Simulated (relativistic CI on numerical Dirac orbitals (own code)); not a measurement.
# Level scheme of Po

These numbers are calculated, not measured: Dirac-Coulomb-Breit CI, orbitals from a KLI potential per configuration, model QED (radiative potential, 1s self-energy scaled to tabulated hydrogen-like ionisation energies), valence Slater integrals scaled by 0.85, P86 correlation energy added to each configuration (own radial code, finite nucleus).

CI space (outside the closed core [Xe] 4f14 5d10): 6s2 6p4, 6s2 6p3 7s, 6s2 6p3 6d, 6s2 6p3 8s, 6s 6p5, 6s2 6p3 7p, 6s2 6p3 8p, 6s2 6p3 7d, 6s2 6p2 6d2, 6s2 6p3 5f, 6s2 6p3 8d, 6s2 6p3 6f, 6s2 6p3 5g, 6s2 6p3 7f, 6s2 6p3 8f. Levels of other configurations are missing.

| No. | Configuration | Term | J | E (eV) | % | Landé g | jj configuration (%) |
| --- | --- | --- | --- | --- | --- | --- | --- |
| 41 | 6s2 6p3 5f | 3F | 2 | 7.5396 | 44 | 0.869 | 6p3/2 5f5/2 (85) |
| 42 | 6s2 6p3 5f | 5F | 5 | 7.5434 | 54 | 1.282 | 6p3/2 5f7/2 (89) |
| 43 | 6s2 6p3 5f | 3F | 4 | 7.5441 | 46 | 1.120 | 6p3/2 5f5/2 (84) |
| 44 | 6s2 6p3 5f | 5F | 1 | 7.5483 | 54 | 0.295 | 6p3/2 5f5/2 (89) |
| 45 | 6s2 6p3 5f | 3F | 2 | 7.5490 | 36 | 0.964 | 6p3/2 5f7/2 (85) |
| 46 | 6s2 6p3 7d | 3D° | 3 | 7.6376 | 45 | 1.193 | 6p3/2 7d5/2 (46) |
| 47 | 6s2 6p3 7d | 3D° | 1 | 7.6646 | 47 | 0.770 | 6p3/2 7d5/2 (58) |
| 48 | 6s2 6p3 7s | 3D° | 3 | 7.7620 | 88 | 1.319 | 6p1/2 6p3/2^2 7s (88) |
| 49 | 6s2 6p3 8d | 3D° | 2 | 7.8483 | 36 | 1.092 | 6p3/2 8d3/2 (62) |
| 50 | 6s2 6p3 8d | 5D° | 4 | 7.8718 | 53 | 1.352 | 6p3/2 8d5/2 (88) |
| 51 | 6s2 6p3 8d | 5D° | 3 | 7.8807 | 50 | 1.336 | 6p3/2 8d3/2 (46) |
| 52 | 6s2 6p3 8d | 5D° | 1 | 7.8840 | 54 | 1.344 | 6p3/2 8d3/2 (81) |
| 53 | 6s2 6p3 8d | 5D° | 0 | 7.8861 | 54 |  | 6p3/2 8d3/2 (88) |
| 54 | 6s2 6p3 8d | 5D° | 2 | 7.8885 | 38 | 1.345 | 6p3/2 8d5/2 (73) |
| 55 | 6s2 6p3 6f | 5F | 4 | 7.9261 | 47 | 1.253 | 6p3/2 6f7/2 (82) |
| 56 | 6s2 6p3 6f | 3F | 3 | 7.9261 | 43 | 1.046 | 6p3/2 6f5/2 (86) |
| 57 | 6s2 6p3 6f | 3F | 3 | 7.9284 | 38 | 1.172 | 6p3/2 6f7/2 (86) |
| 58 | 6s2 6p3 6f | 3F | 2 | 7.9288 | 41 | 0.880 | 6p3/2 6f5/2 (87) |
| 59 | 6s2 6p3 6f | 5F | 5 | 7.9306 | 54 | 1.282 | 6p3/2 6f7/2 (89) |
| 60 | 6s2 6p3 6f | 3F | 4 | 7.9314 | 48 | 1.119 | 6p3/2 6f5/2 (82) |
| 61 | 6s2 6p3 6f | 5F | 1 | 7.9333 | 54 | 0.296 | 6p3/2 6f5/2 (89) |
| 62 | 6s2 6p3 6f | 3F | 2 | 7.9340 | 39 | 0.953 | 6p3/2 6f7/2 (87) |
| 63 | 6s2 6p3 7s | 1D° | 2 | 7.9944 | 48 | 1.063 | 6p1/2 6p3/2^2 7s (72) |
| 64 | 6s2 6p3 5g | 3G° | 4 | 8.0538 | 45 | 1.014 | 6p3/2 5g7/2 (85) |
| 65 | 6s2 6p3 5g | 5G° | 5 | 8.0538 | 44 | 1.194 | 6p3/2 5g9/2 (87) |
| 66 | 6s2 6p3 5g | 3G° | 3 | 8.0546 | 46 | 0.864 | 6p3/2 5g7/2 (84) |
| 67 | 6s2 6p3 5g | 3G° | 4 | 8.0546 | 36 | 1.117 | 6p3/2 5g9/2 (85) |
| 68 | 6s2 6p3 5g | 5G° | 6 | 8.0560 | 54 | 1.235 | 6p3/2 5g9/2 (89) |
| 69 | 6s2 6p3 5g | 3G° | 5 | 8.0561 | 44 | 1.095 | 6p3/2 5g7/2 (87) |
| 70 | 6s2 6p3 5g | 3G° | 3 | 8.0568 | 34 | 0.953 | 6p3/2 5g9/2 (84) |
| 71 | 6s2 6p3 5g | 5G° | 2 | 8.0568 | 54 | 0.530 | 6p3/2 5g7/2 (89) |
| 72 | 6s2 6p3 8d | 3D° | 3 | 8.0722 | 45 | 1.163 | 6p3/2 8d5/2 (40) |
| 73 | 6s2 6p3 8d | 3D° | 1 | 8.0973 | 50 | 0.776 | 6p3/2 8d5/2 (63) |
| 74 | 6s2 6p3 7f | 3F | 3 | 8.1375 | 41 | 1.052 | 6p3/2 7f5/2 (87) |
| 75 | 6s2 6p3 7f | 5F | 4 | 8.1375 | 48 | 1.254 | 6p3/2 7f7/2 (80) |
| 76 | 6s2 6p3 7f | 3F | 3 | 8.1387 | 39 | 1.167 | 6p3/2 7f7/2 (87) |
| 77 | 6s2 6p3 7f | 5F | 2 | 8.1388 | 40 | 0.889 | 6p3/2 7f5/2 (88) |
| 78 | 6s2 6p3 7f | 5F | 5 | 8.1400 | 54 | 1.282 | 6p3/2 7f7/2 (89) |
| 79 | 6s2 6p3 7f | 3F | 4 | 8.1407 | 49 | 1.118 | 6p3/2 7f5/2 (80) |
| 80 | 6s2 6p3 7f | 5F | 1 | 8.1416 | 54 | 0.297 | 6p3/2 7f5/2 (89) |
| 81 | 6s2 6p3 7f | 3F | 2 | 8.1423 | 41 | 0.944 | 6p3/2 7f7/2 (88) |
| 82 | 6s2 6p3 7p | 3D | 1 | 8.2534 | 29 | 1.311 | 6p1/2 6p3/2^2 7p1/2 (84) |
| 83 | 6s2 6p3 8f | 3F | 3 | 8.2654 | 38 | 1.061 | 6p3/2 8f5/2 (89) |
| 84 | 6s2 6p3 8f | 5F | 4 | 8.2654 | 49 | 1.255 | 6p3/2 8f7/2 (79) |
| 85 | 6s2 6p3 8f | 5F | 2 | 8.2656 | 42 | 0.901 | 6p3/2 8f5/2 (87) |
| 86 | 6s2 6p3 8f | 3F | 3 | 8.2660 | 42 | 1.157 | 6p3/2 8f7/2 (88) |
| 87 | 6s2 6p3 8f | 5F | 5 | 8.2670 | 54 | 1.282 | 6p3/2 8f7/2 (89) |
| 88 | 6s2 6p3 8f | 3F | 4 | 8.2676 | 50 | 1.118 | 6p3/2 8f5/2 (79) |
| 89 | 6s2 6p3 8f | 3F | 2 | 8.2686 | 43 | 0.935 | 6p3/2 8f7/2 (88) |
| 90 | 6s2 6p3 8f | 5F | 1 | 8.2691 | 51 | 0.360 | 6p3/2 8f5/2 (84) |
| 91 | 6s2 6p3 7p | 3F | 2 | 8.3321 | 38 | 1.155 | 6p1/2 6p3/2^2 7p1/2 (88) |
| 92 | 6s2 6p3 7p | 3P | 2 | 8.4147 | 33 | 1.286 | 6p1/2 6p3/2^2 7p3/2 (89) |
| 93 | 6s2 6p3 7p | 5P | 3 | 8.4170 | 35 | 1.298 | 6p1/2 6p3/2^2 7p3/2 (89) |

Energies count from the lowest computed level; ° marks odd parity. Filled j subshells are mostly left out of the jj labels.

The mean weight of the leading LS term, summed over parents, in these 53 levels is 46 %, and that of the leading jj configuration (from the same eigenvectors) 82 %, so jj coupling describes them better and the LS labels are nominal.

For a near-neutral ion this model can misplace configurations by up to about 10,000 cm⁻¹ (more where the count of f electrons changes) and terms by 10 to 25 % of their spread. Rates follow the energies as ν³ (E1, M1) or ν⁵ (E2), so they and the lifetimes can be off by large factors. The fine structure of a lone outer electron comes out too small, for d and f at times inverted, and misplaced configurations move strength between like terms. 4 of the 5 excited levels that our extract of the measured tables holds in this range could be paired (the sources list more); they are missed by 525 cm⁻¹ on average and 1094 at most, and levels without a partner can miss by more. Some levels of the ground configuration have no partner and can miss by 10 % or more.

LS names give the leading component of a level, which can be under half, so a name can repeat, a term be missing and a line seem to break the LS rules.

Timing: the run behind this took 2.6 s on one thread (processor not recorded).
